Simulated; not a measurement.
Computed with an electronic-structure code on PBE0-D4/def2-TZVP structures; ΔE is electronic, products minus reactants. CBS: MP2 limit from def2 TZ/QZ plus the TZ coupled-cluster correction, frozen cores. This one scheme is used for every species. DFT in def2-TZVPP. B3LYP here is the variant with VWN-RPA as its local correlation; programs differ in this. One conformer a species, not always the lowest.

Consider the hydrogenolysis of a C–N bond: `NCC1BC1` + H₂ → `CC1BC1` + NH₃.

```json
{"level": "PBE-D4", "ΔE (kJ/mol)": "-88.6", "difference from CCSD(T)/CBS": "5.5"}
{"level": "r2SCAN-D4", "ΔE (kJ/mol)": "-91.9", "difference from CCSD(T)/CBS": "2.2"}
{"level": "PBE0-D4", "ΔE (kJ/mol)": "-93.2", "difference from CCSD(T)/CBS": "0.9"}
{"level": "B3LYP-D4", "ΔE (kJ/mol)": "-93.2", "difference from CCSD(T)/CBS": "0.9"}
{"level": "ωB97X-V", "ΔE (kJ/mol)": "-91.6", "difference from CCSD(T)/CBS": "2.5"}
{"level": "ωB97M-V", "ΔE (kJ/mol)": "-93.1", "difference from CCSD(T)/CBS": "1.0"}
{"level": "B2PLYP", "ΔE (kJ/mol)": "-97.9", "difference from CCSD(T)/CBS": "-3.8"}
{"level": "PBE", "ΔE (kJ/mol)": "-93.5", "difference from CCSD(T)/CBS": "0.6"}
{"level": "r2SCAN", "ΔE (kJ/mol)": "-93.3", "difference from CCSD(T)/CBS": "0.8"}
{"level": "PBE0", "ΔE (kJ/mol)": "-97.4", "difference from CCSD(T)/CBS": "-3.3"}
{"level": "B3LYP", "ΔE (kJ/mol)": "-100.8", "difference from CCSD(T)/CBS": "-6.7"}
{"level": "HF/def2-TZVPP", "ΔE (kJ/mol)": "-109.0", "difference from CCSD(T)/CBS": "-14.9"}
{"level": "MP2/def2-TZVPP", "ΔE (kJ/mol)": "-92.3", "difference from CCSD(T)/CBS": "1.8"}
{"level": "SCS-MP2/def2-TZVPP", "ΔE (kJ/mol)": "-94.0", "difference from CCSD(T)/CBS": "0.1"}
{"level": "CCSD/def2-TZVPP", "ΔE (kJ/mol)": "-97.6", "difference from CCSD(T)/CBS": "-3.5"}
{"level": "CCSD(T)/def2-TZVPP", "ΔE (kJ/mol)": "-93.8", "difference from CCSD(T)/CBS": "0.3"}
{"level": "HF/def2-QZVPP", "ΔE (kJ/mol)": "-109.0", "difference from CCSD(T)/CBS": "-14.9"}
{"level": "MP2/def2-QZVPP", "ΔE (kJ/mol)": "-92.5", "difference from CCSD(T)/CBS": "1.6"}
{"level": "SCS-MP2/def2-QZVPP", "ΔE (kJ/mol)": "-94.4", "difference from CCSD(T)/CBS": "-0.3"}
{"level": "HF/CBS(def2)", "ΔE (kJ/mol)": "-109.0", "difference from CCSD(T)/CBS": "-14.9"}
{"level": "MP2/CBS(def2)", "ΔE (kJ/mol)": "-92.6", "difference from CCSD(T)/CBS": "1.5"}
{"level": "CCSD/CBS(def2)", "ΔE (kJ/mol)": "-98.0", "difference from CCSD(T)/CBS": "-3.9"}
{"level": "CCSD(T)/CBS", "ΔE (kJ/mol)": "-94.1", "difference from CCSD(T)/CBS": "0"}
```

Largest T1 diagnostic among the species: 0.010.

In def2-TZVPP, CCSD(T) changes the Hartree–Fock value by +15.2 kJ/mol (the triples alone add +3.8 kJ/mol) and MP2 changes it by +16.7 kJ/mol. The D4 term adds +7.6 kJ/mol with B3LYP and +4.2 kJ/mol with PBE0; it sums over pairs of atoms, weighted by their polarisabilities, and B3LYP, whose exchange is more repulsive, gets the larger term.

CCSD(T)/CBS has its own doubt, a few kJ/mol and more with outer-core shells, so smaller differences from it don't rank the levels.

Wall times of runs on species here (2 to 13 atoms): B97M-V/def2-TZVPP single point (3 runs), 0.15 to 18 s each on 2 threads; PBE-D4/def2-TZVPP single point (4 runs), 0.1 to 5.5 s each on 2 to 4 threads; r2SCAN-D4/def2-TZVPP single point (4 runs), 0.2 to 10 s each on 2 to 4 threads; wB97M-V/def2-TZVPP single point (4 runs), 0.15 to 22 s each on 2 to 4 threads; PBE0-D4/def2-TZVP relaxation (4 runs), 0.15 to 46 s each on 2 to 4 threads; CCSD(T)/def2-TZVPP single point (4 runs), 0.1 s to 3 min each on 2 to 4 threads. They ran on various AMD EPYC and Arm Neoverse processors (where recorded). Some hosts were shared with other jobs. The program was a development build.
